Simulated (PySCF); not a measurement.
F2Si, charge -1, doublet, geometry from GFN2-xTB (a state made from the parent by changing its charge; the spin is typed, not shown lowest) (in this run its highest filled SCF level lies above zero, so its values depend strongly on the basis, on diffuse functions most of all); PBE/def2-SVP in PySCF.

This input is right and runs as meant.

PySCF was given this input:
```python
from pyscf import gto, scf, dft

mol = gto.Mole()
mol.atom = '''
    Si   -0.029572   -0.016660    0.716887
    F     1.178364   -0.747771   -0.527597
    F    -1.132363    0.773686   -0.587560
'''
mol.basis = 'def2-svp'
mol.charge = -1
mol.spin = 1
mol.verbose = 4
mol.build()

mf = dft.UKS(mol)
mf.xc = 'pbe'
mf.kernel()
```

It converges to -488.65146 Eh.

Edit:
```diff
 mf = dft.UKS(mol)
-mf.xc = 'pbe'
+mf.xc = 'pbe,lyp'
 mf.kernel()
```

Q: What does the program do after this edit?

A: The correlation part of another functional was typed. The run ends without an error, but with the wrong result: -488.75064 Eh against -488.65146 Eh for the correct input (-62.24 kcal/mol). Signs: functional in use pbe,lyp in place of pbe.

Edit:
```diff
 mf = dft.UKS(mol)
-mf.xc = 'pbe'
+mf.xc = ',pbe'
 mf.kernel()
```

Q: What happens when this is run?

A: A comma was put ahead of the name, which keeps the correlation part alone. The run ends without an error, but with the wrong result: -449.05824 Eh against -488.65146 Eh for the correct input (39.59 Eh). Signs: functional in use ,pbe in place of pbe.
